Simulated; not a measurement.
The numbers below are computed, except where a source is named.
All-electron atom: U in [Rn] 5f3 6d1 7s2 (the NIST ground configuration). Code: a radial shooting solver on a logarithmic mesh with Libxc functionals. Model: Dirac Kohn-Sham, Slater X-alpha with alpha = 0.667, spin-unpolarised, spherical densities, point nucleus; open shells are shared between the two j in proportion to 2j + 1.

Unscreened Slater integrals over Kohn-Sham orbitals (eV). Large and small components are both included.

integral,value
"F0(6d5/2,6d5/2)",7.0971
"F2(6d5/2,6d5/2)",3.5359
"F4(6d5/2,6d5/2)",2.2815
"F0(6d5/2,5f7/2)",9.0407
"F2(6d5/2,5f7/2)",2.8849
"F4(6d5/2,5f7/2)",1.5477
"G1(6d5/2,5f7/2)",2.0464
"G3(6d5/2,5f7/2)",1.3987
"G5(6d5/2,5f7/2)",1.0178
"F0(6d5/2,6d3/2)",7.3646
"F2(6d5/2,6d3/2)",3.6764
"G2(6d5/2,6d3/2)",3.6665
"G4(6d5/2,6d3/2)",2.3721
"F0(6d5/2,5f5/2)",9.0963
"F2(6d5/2,5f5/2)",2.8195
"F4(6d5/2,5f5/2)",1.4921
"G1(6d5/2,5f5/2)",1.8851
"G3(6d5/2,5f5/2)",1.3111
"G5(6d5/2,5f5/2)",0.95988
"F0(5f7/2,5f7/2)",16.282
"F2(5f7/2,5f7/2)",7.8150
"F4(5f7/2,5f7/2)",5.0104
"F6(5f7/2,5f7/2)",3.6456
"F0(5f7/2,6d3/2)",9.6105
"F2(5f7/2,6d3/2)",3.2487
"G3(5f7/2,6d3/2)",1.6452
"G5(5f7/2,6d3/2)",1.1952
"F0(5f7/2,5f5/2)",16.575
"F2(5f7/2,5f5/2)",7.9759
"F4(5f7/2,5f5/2)",5.1195
"G2(5f7/2,5f5/2)",7.9675
"G4(5f7/2,5f5/2)",5.1153
"G6(5f7/2,5f5/2)",3.7241
"F0(6d3/2,6d3/2)",7.6623
"F2(6d3/2,6d3/2)",3.8544
"F0(6d3/2,5f5/2)",9.6759
"F2(6d3/2,5f5/2)",3.1844
"G1(6d3/2,5f5/2)",2.2494
"G3(6d3/2,5f5/2)",1.5521
"F0(5f5/2,5f5/2)",16.879
"F2(5f5/2,5f5/2)",8.1504
"F4(5f5/2,5f5/2)",5.2390

Time and hardware: the run behind this took 0.22 s of wall time on one thread (processor not recorded).
